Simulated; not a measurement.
The numbers below are computed, except where a source is named.
Rf+, configuration [Rn] 5f14 7s2 7d1 (not the ground configuration).

Level of theory: scalar-relativistic Kohn-Sham, LDA (Slater exchange, Perdew-Zunger correlation), spin-polarised, spherical densities, point nucleus; open shells are filled with parallel spins first (spin-orbit coupling, left out, can overturn this in heavy ions) (a radial shooting solver on a logarithmic mesh with Libxc functionals).

Energy parts (hartree):
total: -38505.7590
kinetic: 48565.8307
electron-nucleus: -100477.7682
Hartree: 13980.9396
exchange-correlation: -574.7612

Orbitals (lengths in bohr, moments of r in powers of bohr; r(max) is where P^2 peaks):
| orbital | occ. | eigenvalue (hartree) | r(max) | <r> | <1/r> |
|---|---|---|---|---|---|
| 1s down | 1 | -5814.316 | 0.006315 | 0.01119 | 158.2 |
| 1s up | 1 | -5814.316 | 0.006315 | 0.01119 | 158.2 |
| 2s up | 1 | -1143.004 | 0.03935 | 0.04699 | 37.26 |
| 2s down | 1 | -1143.004 | 0.03935 | 0.04699 | 37.26 |
| 2p up | 3 | -897.3444 | 0.03522 | 0.04578 | 28.35 |
| 2p down | 3 | -897.3443 | 0.03522 | 0.04578 | 28.35 |
| 3s up | 1 | -299.8093 | 0.1127 | 0.1219 | 13.48 |
| 3s down | 1 | -299.8093 | 0.1127 | 0.1219 | 13.48 |
| 3p up | 3 | -233.5523 | 0.1191 | 0.1295 | 11.04 |
| 3p down | 3 | -233.5523 | 0.1191 | 0.1295 | 11.04 |
| 3d up | 5 | -187.5304 | 0.09804 | 0.1187 | 10.07 |
| 3d down | 5 | -187.5304 | 0.09804 | 0.1187 | 10.07 |
| 4s up | 1 | -82.06103 | 0.2498 | 0.2611 | 5.903 |
| 4s down | 1 | -82.06097 | 0.2498 | 0.2611 | 5.903 |
| 4p up | 3 | -60.58380 | 0.2741 | 0.2878 | 4.960 |
| 4p down | 3 | -60.58374 | 0.2741 | 0.2878 | 4.960 |
| 4d up | 5 | -43.05568 | 0.2765 | 0.2971 | 4.464 |
| 4d down | 5 | -43.05561 | 0.2765 | 0.2971 | 4.464 |
| 4f up | 7 | -25.78029 | 0.2348 | 0.2851 | 4.122 |
| 4f down | 7 | -25.78022 | 0.2348 | 0.2851 | 4.122 |
| 5s up | 1 | -19.87053 | 0.5037 | 0.5238 | 2.760 |
| 5s down | 1 | -19.87039 | 0.5037 | 0.5238 | 2.760 |
| 5p up | 3 | -12.88213 | 0.5694 | 0.5996 | 2.306 |
| 5p down | 3 | -12.88200 | 0.5694 | 0.5996 | 2.306 |
| 5d up | 5 | -6.74970 | 0.6318 | 0.6882 | 1.944 |
| 5d down | 5 | -6.74955 | 0.6318 | 0.6882 | 1.944 |
| 6s up | 1 | -3.39246 | 1.043 | 1.136 | 1.179 |
| 6s down | 1 | -3.39174 | 1.043 | 1.136 | 1.179 |
| 6p up | 3 | -1.75149 | 1.278 | 1.443 | 0.8977 |
| 6p down | 3 | -1.75037 | 1.278 | 1.443 | 0.8978 |
| 5f up | 7 | -1.17120 | 0.7422 | 0.9373 | 1.410 |
| 5f down | 7 | -1.17078 | 0.7421 | 0.9372 | 1.410 |
| 7s up | 1 | -0.60389 | 2.536 | 2.853 | 0.4415 |
| 7s down | 1 | -0.60131 | 2.533 | 2.838 | 0.4435 |
| 7d up | 1 | -0.14519 | 6.097 | 6.663 | 0.1884 |
| 7d down | 0 | -0.12872 | 6.062 | 6.779 | 0.1865 |

The highest occupied level is 7d up at -3.951 eV. Summed over all electrons, <r^2> = 111.2 bohr^2, which gives a Langevin (diamagnetic) susceptibility term of -88.1 x 10^-6 cm^3/mol. The density falls to 0.001 e/bohr^3 at r = 4.64 bohr.

Run on one thread of a shared host, so times are rough (Arm Neoverse V2): 0.41 s of CPU time, 0.41 s wall, 16 iterations on 2686 mesh points.
